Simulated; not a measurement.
A set of 12 reactions (redistribution), with CCSD(T)/CBS values in kJ/mol:

```json
{"reaction": "`FC[SiH2][SiH2]F` + `C[SiH](O)O` → `O[SiH2][SiH2]CF` + `C[SiH](O)F`", "ΔE": "-0.4"}
{"reaction": "`NBC1BC1` + `NC[SiH2]N` → `NB[SiH2]N` + `NCC1BC1`", "ΔE": "83.1"}
{"reaction": "`CO[Si](F)(F)S` + `CN[SiH](Cl)OC` → `CN[Si](F)(F)OC` + `CO[SiH](S)Cl`", "ΔE": "-6.1"}
{"reaction": "`[NH2][GeH2][CH2]F` + `B/C=C(\\F)C=C` → `C=[CH][GeH2][CH2]F` + `B/C=C(/N)F`", "ΔE": "21.1"}
{"reaction": "`FB1OCO1` + `N[Si](F)(F)[SiH3]` → `NB1OCO1` + `F[Si](F)(F)[SiH3]`", "ΔE": "-46.6"}
{"reaction": "`CO[SiH2]BO` + `[AlH2][SiH]1C[SiH2]1` → `OB[SiH]1C[SiH2]1` + `CO[SiH2][AlH2]`", "ΔE": "49.9"}
{"reaction": "`[F][Zr]([F])([Cl])[Cl]` + `C[Si](C)(C)[Al]([F])[Cl]` → `[F][Zr]([Cl])([Cl])[Cl]` + `C[Si](C)(C)[Al]([F])[F]`", "ΔE": "-7.4"}
{"reaction": "`COB(S)Cl` + `C[O][Sc]([F])[F]` → `COB(S)OC` + `[F][Sc]([F])[Cl]`", "ΔE": "-71.3"}
{"reaction": "`[OH][Al-]1([Cl])[O]C(C(F)(F)F)=CC(C(F)(F)F)=[O+]1` + `C[Si](Cl)(Cl)C#N` → `FC(F)(F)C1=CC(C(F)(F)F)=[O+][Al-]([Cl])([Cl])[O]1` + `C[Si](O)(Cl)C#N`", "ΔE": "-46.1"}
{"reaction": "`N[SiH]([SeH])Br` + `[CH3][Ga]([F])[SiH3]` → `N[SiH]([SiH3])Br` + `[CH3][Ga]([F])[SeH]`", "ΔE": "-23.2"}
{"reaction": "`CS[Si]O[SiH3]` + `S[SiH2]S` → `CS[Si]S` + `[SiH3]O[SiH2]S`", "ΔE": "-24.1"}
{"reaction": "`O[SiH](O)N[SiH](F)F` + `S[SiH](Cl)Cl` → `F[SiH](F)S` + `O[SiH](O)N[SiH](Cl)Cl`", "ΔE": "6.8"}
```

Program: an electronic-structure code. Geometries: PBE0-D4/def2-TZVP. ΔE: electronic, gas phase. CCSD(T)/CBS adds triple-zeta CCSD(T) − MP2 to the extrapolated MP2 energy (def2 sets, frozen cores). This one scheme is used for every species. Double bonds are as drawn, so ΔE can hold a change between cis and trans. DFT in def2-TZVPP. def2 core potentials past Kr. For Br, Ga, Ge, Sc, Se, Zr outer-core shells are correlated without core-valence functions, which leaves a few kJ/mol of doubt a bond. Scalar relativity is left out up to krypton. One conformer a species, not always the lowest.

Give the mean, mean absolute and largest difference (level minus CCSD(T)/CBS, kJ/mol) for: r2SCAN-D4, PBE0-D4, ωB97M-V, r2SCAN, HF/def2-TZVPP, MP2/def2-TZVPP, SCS-MP2/def2-TZVPP, CCSD/def2-TZVPP, CCSD(T)/def2-TZVPP, HF/def2-QZVPP, MP2/def2-QZVPP, SCS-MP2/def2-QZVPP, HF/CBS(def2), MP2/CBS(def2). (An estimate is asked.)

The program gave:
```
             level  mean  mean absolute  largest
         r2SCAN-D4  -0.2            2.9     -9.2
           PBE0-D4  -0.6            2.7    -12.8
           ωB97M-V   0.6            3.4    -10.6
            r2SCAN  -0.2            2.8     -9.2
     HF/def2-TZVPP  -6.9            8.1    -36.5
    MP2/def2-TZVPP   0.5            1.7      5.7
SCS-MP2/def2-TZVPP  -0.3            1.4     -5.4
   CCSD/def2-TZVPP  -1.5            2.3     -7.7
CCSD(T)/def2-TZVPP  -0.6            1.3     -3.8
     HF/def2-QZVPP  -7.1            8.1    -37.0
    MP2/def2-QZVPP   0.8            2.0      6.6
SCS-MP2/def2-QZVPP  -0.1            1.6     -5.7
      HF/CBS(def2)  -7.1            8.1    -37.1
     MP2/CBS(def2)   1.1            2.4      7.1
```

The largest T1 diagnostic in the set is 0.017, for `[F][Zr]([F])([Cl])[Cl]` (customary mark 0.02).

CCSD(T)/CBS is a level of theory with its own doubt, and the functionals carry their triple-zeta basis error, so these figures describe this set and don't rank the functionals.

Wall times of runs on species here (4 to 18 atoms): PBE0-D4/def2-TZVPP single point (48 runs), 1.9 to 9 s each on 2 to 11 threads, plus one NVIDIA H100 GPU for 9 of the runs; B97M-V/def2-TZVPP single point (32 runs), 2.8 to 21 s each on 2 to 11 threads, plus one NVIDIA H100 GPU for 4 of the runs; wB97M-V/def2-TZVPP single point (48 runs), 4.2 to 31 s each on 2 to 11 threads, plus one NVIDIA H100 GPU for 9 of the runs; CCSD(T)/def2-QZVPP single point (2 runs), 14 to 24 s each on one NVIDIA H100 GPU, with 2 threads; PBE0-D4/def2-TZVP relaxation (48 runs), 8.5 s to 1.8 min each on 2 to 11 threads, plus one NVIDIA H100 GPU for 13 of the runs; PBE0-D4/def2-TZVP vibrational analysis (30 runs), 24 s to 6.6 min each on 2 to 4 threads, plus one NVIDIA H100 GPU for 5 of the runs. They ran on various AMD EPYC, Arm Neoverse and Intel Xeon processors (where recorded). Some hosts and some GPUs were shared, so the times are rough. The program was a development build.
